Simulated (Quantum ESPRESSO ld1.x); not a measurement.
The numbers below are computed, except where a source is named.
ld1.x (Quantum ESPRESSO 7.5) input

```
 &input
    zed=19.0,
    iswitch=1,
    rel=0,
    dft='PBE',
    config='[He] 2s2 2p2',
    relpert=.true.,
    verbosity='high',
    prefix='ld1',
    max_out_wfc=37,
    file_charge='ld1.rho',
 /
```

Command: `OMP_NUM_THREADS=1 ld1.x < ld1.in > ld1.out`

It prints (banner and zero overlaps left out):

```
     Program LD1 v.7.5 starts

     --------------------------- All-electron run ----------------------------

     atomic number is 19.00
     dft =PBE   lsd =0 sic =0 latt =0  beta=0.20 tr2=1.0E-14
     Exchange-correlation= PBE
                           (   1   4   3   4   0   0   0)
     mesh =1819 r(mesh) =  99.44065 a.u. xmin = -7.00 dx = 0.00800
     1 Ry =  13.60569312 eV, c = 137.03599908

     n l     nl                  e(Ry)          e(Ha)          e(eV)
     1 0     1S 1( 2.00)    -299.425710581    -149.712855291  -4073.8943313
                  -E_vel         8.2530         4.1265       112.2874
                  -E_Dar        -6.6024        -3.3012       -89.8300
     2 0     2S 1( 2.00)     -58.450444193     -29.225222097   -795.2588066
                  -E_vel         1.0394         0.5197        14.1414
                  -E_Dar        -0.6565        -0.3282        -8.9319
     2 1     2P 1( 2.00)     -54.704100991     -27.352050496   -744.2872107
                  -E_vel         0.1529         0.0764         2.0801
                  -E_Dar         0.0036         0.0018         0.0488
                  -E_S-O        -0.0920        -0.0460        -1.2513

     relativistic eigenvalues in first order perturbation theory

     n l j   nl                  e(Ry)          e(Ha)          e(eV)
     1 0 0.5 1S 1           -301.076294988    -150.538147494  -4096.3516762
     2 0 0.5 2S 1            -58.833335084     -29.416667542   -800.4683026
     2 1 0.5 2P 1            -55.044505775     -27.522252888   -748.9186537
     2 1 1.5 2P 1            -54.768600501     -27.384300250   -745.1647712

     final scf error:  8.3E-15 reached in  14 iterations

     Etot =    -964.629554 Ry,    -482.314777 Ha,  -13124.453685 eV

     Ekin =     964.254989 Ry,     482.127495 Ha,   13119.357476 eV
     Encl =   -2040.782363 Ry,   -1020.391182 Ha,  -27766.258566 eV
     Eh   =     150.300447 Ry,      75.150224 Ha,    2044.941761 eV
     Exc  =     -38.402627 Ry,     -19.201313 Ha,    -522.494357 eV

     normalization and overlap integrals

     s(1S/1S) =  1.000000  <r> =   0.0812  <r2> =    0.0088  r(max) =   0.0535
     s(2S/2S) =  1.000000  <r> =   0.3556  <r2> =    0.1481  r(max) =   0.3035
     s(2P/2P) =  1.000000  <r> =   0.3091  <r2> =    0.1159  r(max) =   0.2426

     ------------------------ End of All-electron run ------------------------
```

Run on one thread of a shared host, so times are rough (Intel(R) Xeon(R) Processor @ 2.60GHz): 0.4 s of CPU time, 0.62 s wall, 14 iterations on 1819 mesh points.
